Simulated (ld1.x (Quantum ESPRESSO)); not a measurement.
Cutoff test, Fr, TM

| Quantity | Value |
| --- | --- |
| Element | Fr |
| Generator | ld1.x (Quantum ESPRESSO) 7.5 |
| Type | norm-conserving Troullier–Martins (Kleinman–Bylander form) |
| Functional | PBE |
| Relativity | scalar-relativistic |
| Frozen core | [Rn] |
| Valence charge | 1 |
| Reference configuration | 6d0 7s0 7p1 |
| Partial waves | 7s (bound, empty): rc 3.50 bohr; 7p (bound): rc 3.90 bohr; 6d (bound, empty): rc 3.55 bohr |
| Local potential | the d channel |
| Core correction | none |

The pseudo-atom Hamiltonian at the reference potential is diagonalised in spherical Bessel functions j_l(qr) that vanish at 20 bohr, with q² up to the cutoff. All-electron valence levels (Ry): 7s -0.2156, 7p -0.0935, 6d -0.0745.

Question: How do the lowest levels (Ry) of each channel move with the cutoff, and are there ghosts?

Answer:

```
cutoff (Ry)     s #1     s #2     p #1    p #2     d #1    f #1    f #2  Σ f·Δε (mRy)
          8  -0.2203  -0.2146  -0.0878  0.0376  -0.0742  0.0417  0.1516           5.4
         10  -0.2221  -0.2153  -0.0892  0.0353  -0.0742  0.0417  0.1516           4.0
         12  -0.2239  -0.2155  -0.0905  0.0325  -0.0743  0.0417  0.1516           2.7
         15  -0.2242  -0.2155  -0.0923  0.0268  -0.0743  0.0417  0.1516           0.9
         18  -0.2244  -0.2156  -0.0930  0.0242  -0.0743  0.0417  0.1516           0.2
         21  -0.2245  -0.2156  -0.0931  0.0234  -0.0743  0.0417  0.1516           0.0
        400  -0.2246  -0.2156  -0.0932  0.0233  -0.0743  0.0417  0.1516           0.0
```

Result: ghost state, extra bound levels that the all-electron valence spectrum of the same l lacks: s at -3.1 eV (a true bound ghost makes a file unfit for plane-wave use); 10 mRy is reached at 6 Ry and 1 mRy at 15 Ry.

3 of 4 tests not solved or not reliable.

Run time: the calculation behind this needed 5.4 s on one thread (processor not recorded).
